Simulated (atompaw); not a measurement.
## Logarithmic derivatives: Er (Z = 68), PAW (atompaw)

atompaw 4.2.0.5 input, output lines left out:

```
Er 68
LDA-PW loggrid 2001 logderivrange -7 5 301
6 6 5 4 0 0
6 0 0
6 1 0
5 2 0
4 3 11
0 0 0
c
c
c
c
v
v
c
c
c
v
v
c
c
v
c
2
2.45 2.05 1.80 1.95
n
n
y
0.15
n
custom rrkj vanderbiltortho besselshape
3 0 ultrasoft
2.45
1.90
2.40
2.45
2.45
2.45
```

The phase is arctan(r·u′/u) with u = r·R(r), unwrapped; energies in Ry, scanned from -7 to 5 Ry. A pole is an energy at which the radial function vanishes at the test radius. The pseudo phase is shifted by a multiple of π to meet the all-electron one at the reference energy, and phase errors are pseudo minus all-electron; the curves can meet again beyond the range given. Levels narrower than the energy grid can be missing from the lists of poles.

```
channel  radius (bohr)  reference energy (Ry)  poles, all-electron  poles, pseudo  unbroken range about the reference energy with phases within 0.05 rad  phase error 1 Ry above the reference energy (rad)
      s           2.46                  -1.62          -5.20, 3.13    -5.20, 3.29                                                        the whole range                                             +0.003
      p           2.46                  -1.27          -3.60, 4.50    -3.60, 4.95                                                        the whole range                                             +0.004
      d           2.46                  -1.90                -0.85          -0.85                                                        the whole range                                             -0.000
```

Phases in the p channel:

| E (Ry) | all-electron | pseudo |
| --- | --- | --- |
| -7.00 | 1.363 | 1.364 |
| -6.76 | 1.355 | 1.356 |
| -6.52 | 1.346 | 1.347 |
| -6.28 | 1.336 | 1.336 |
| -6.04 | 1.323 | 1.323 |
| -5.80 | 1.307 | 1.307 |
| -5.56 | 1.287 | 1.287 |
| -5.32 | 1.259 | 1.260 |
| -5.08 | 1.219 | 1.220 |
| -4.84 | 1.153 | 1.154 |
| -4.60 | 1.018 | 1.018 |
| -4.36 | 0.595 | 0.597 |
| -4.12 | -0.785 | -0.785 |
| -3.88 | -1.385 | -1.385 |
| -3.64 | -1.556 | -1.556 |
| -3.40 | -1.636 | -1.636 |
| -3.16 | -1.687 | -1.687 |
| -2.92 | -1.725 | -1.724 |
| -2.68 | -1.757 | -1.756 |
| -2.44 | -1.786 | -1.786 |
| -2.20 | -1.816 | -1.816 |
| -1.96 | -1.848 | -1.848 |
| -1.72 | -1.884 | -1.884 |
| -1.48 | -1.926 | -1.926 |
| -1.24 | -1.978 | -1.978 |
| -1.00 | -2.045 | -2.045 |
| -0.76 | -2.135 | -2.135 |
| -0.52 | -2.264 | -2.263 |
| -0.28 | -2.456 | -2.453 |
| -0.04 | -2.749 | -2.741 |
| 0.20 | -3.153 | -3.137 |
| 0.44 | -3.576 | -3.555 |
| 0.68 | -3.902 | -3.882 |
| 0.92 | -4.119 | -4.101 |
| 1.16 | -4.261 | -4.246 |
| 1.40 | -4.359 | -4.345 |
| 1.64 | -4.430 | -4.417 |
| 1.88 | -4.483 | -4.470 |
| 2.12 | -4.524 | -4.512 |
| 2.36 | -4.558 | -4.546 |
| 2.60 | -4.585 | -4.573 |
| 2.84 | -4.609 | -4.596 |
| 3.08 | -4.629 | -4.616 |
| 3.32 | -4.647 | -4.633 |
| 3.56 | -4.662 | -4.648 |
| 3.80 | -4.677 | -4.662 |
| 4.04 | -4.690 | -4.674 |
| 4.28 | -4.702 | -4.685 |
| 4.52 | -4.713 | -4.696 |
| 4.76 | -4.724 | -4.705 |
| 5.00 | -4.735 | -4.714 |

Timing: the atompaw run behind this took 1.6 s on one thread (processor not recorded).
